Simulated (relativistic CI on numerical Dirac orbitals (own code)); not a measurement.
**Line list: Forbidden lines, Pa⁵⁺**

Calculated at this level of theory: Dirac-Coulomb-Breit CI, KLI orbitals optimised for each configuration, model QED, valence Slater integrals scaled by 0.85, P86 correlation energy added to each configuration (own radial code, finite nucleus).

Configurations in the expansion (outside the closed core [Xe] 4f14 5d10): 6s²6p⁶, 6s²6p⁵6d, 6s²6p⁵5f, 6s²6p⁵6f, 6s²6p⁵7s, 6s6p⁶6d, 6s²6p⁵7p, 6s6p⁶6f, 6s6p⁶5f, 6s²6p⁵7d, 6s²6p⁵8s, 6s²6p⁵8p, 6s²6p⁵5g, 6s²6p⁵7f, 6s²6p⁵8d, 6s²6p⁵9s, 6s²6p⁵9p, 6s6p⁶7s, 6s6p⁶7p, 6p⁶5f², 6p⁵5f²6d, 6p⁵5f³, 6p⁵5f²6f, 6p⁵5f²7s, 6p⁵5f²7p, 6p⁶6d², 6p⁵6d³, 6p⁵5f6d², 6p⁵6d²6f, 6p⁵6d²7s, 6p⁵6d²7p, 6p⁶6f², 6p⁵6d6f², 6p⁵5f6f², 6p⁵6f³, 6p⁵6f²7s, 6p⁵6f²7p. Double excitations out of closed p, d and f shells are left out; levels of such configurations are missing from the list, as are those of other unlisted configurations, and high levels can miss mixing partners. These lack a partner that the ground configuration has and come out too high: 6s²6p⁵7d, 6s²6p⁵8s, 6s²6p⁵8p, 6s²6p⁵5g, 6s²6p⁵7f.

```
λ vac (Å)             Lower              Upper  Type   A (s⁻¹)  E lower (cm⁻¹)  E upper (cm⁻¹)
   467.96    6s²6p⁶ ¹S0 [1]  6s²6p⁵5f ³F2 [20]    E2  6.99e+04             0.0        213693.0
   702.10    6s²6p⁶ ¹S0 [1]   6s²6p⁵5f ¹D2 [9]    E2  1.51e+04             0.0        142429.0
   811.57    6s²6p⁶ ¹S0 [1]   6s²6p⁵5f ³D2 [3]    E2  1.31e+02             0.0        123218.5
   1164.7  6s²6p⁵5f ³D1 [2]  6s²6p⁵5f ³G3 [16]    E2  3.64e+02        117618.7        203480.8
   1193.0  6s²6p⁵5f ³G5 [5]  6s²6p⁵5f ³G4 [19]    M1  5.22e+03        128330.2        212155.4
   1245.9  6s²6p⁵5f ³D2 [3]  6s²6p⁵5f ³G3 [16]    M1  4.40e+02        123218.5        203480.8
   1290.5  6s²6p⁵5f ³G4 [4]  6s²6p⁵5f ³G3 [16]    E2  3.28e+02        125992.1        203480.8
   1290.5  6s²6p⁵5f ³G4 [4]  6s²6p⁵5f ³G3 [16]    M1  4.95e+03        125992.1        203480.8
   1317.4  6s²6p⁵5f ¹F3 [7]  6s²6p⁵5f ³D3 [18]    M1  1.96e+03        133573.9        209479.7
   1369.4  6s²6p⁵5f ³F3 [6]  6s²6p⁵5f ³G3 [16]    M1  1.35e+03        130455.5        203480.8
   1369.7  6s²6p⁵5f ³F4 [8]  6s²6p⁵5f ³G4 [19]    M1  2.19e+03        139144.2        212155.4
   1421.8  6s²6p⁵5f ³F4 [8]  6s²6p⁵5f ³D3 [18]    M1  1.89e+03        139144.2        209479.7
   1430.5  6s²6p⁵5f ¹F3 [7]  6s²6p⁵5f ³G3 [16]    M1  6.68e+02        133573.9        203480.8
   1491.4  6s²6p⁵5f ¹D2 [9]  6s²6p⁵5f ³D3 [18]    M1  1.78e+03        142429.0        209479.7
   7603.3  6s²6p⁵5f ³G4 [4]   6s²6p⁵5f ³F4 [8]    M1  2.74e+00        125992.1        139144.2
   9247.3  6s²6p⁵5f ³G5 [5]   6s²6p⁵5f ³F4 [8]    M1  1.65e+00        128330.2        139144.2
   9656.8  6s²6p⁵5f ³D2 [3]   6s²6p⁵5f ¹F3 [7]    M1  2.72e+00        123218.5        133573.9
  11509.2  6s²6p⁵5f ³F3 [6]   6s²6p⁵5f ³F4 [8]    M1  6.22e+00        130455.5        139144.2
  13817.9  6s²6p⁵5f ³D2 [3]   6s²6p⁵5f ³F3 [6]    M1  5.45e+00        123218.5        130455.5
  17857.7  6s²6p⁵5f ³D1 [2]   6s²6p⁵5f ³D2 [3]    M1  3.46e+00        117618.7        123218.5
```

Terms are leading LS components. Brackets give the number of a level in order of energy, since labels repeat. The list gives strong lines, with weight on those to low levels, among the lowest 141 of 6004 levels, so that lines to higher ones, which can be the strongest, are missing. Levels whose partners in the same complex of configurations lie outside the list can be far off, and so can their lines. Rates are taken at the computed energies, electric ones in the length gauge.

At this charge configurations can still be misplaced by up to about 7 % of their energy. Levels and lines within the n = 5 or 6 shells can be off by up to 10 % or somewhat more, and those that change n by about 2 %, since core polarisation is missing. Levels that differ in their count of f electrons can be misplaced by several ten thousand cm⁻¹, since the correlation energy of f electrons is missing or only estimated; rates across such gaps can be off by orders of magnitude.

LS names give the leading component of a level, which can be under half, so a name can repeat, a term be missing and a line seem to break the LS rules.

The calculation behind this took 8.6 s (wall time) on one thread of Arm Neoverse V1. The host was shared with other jobs.
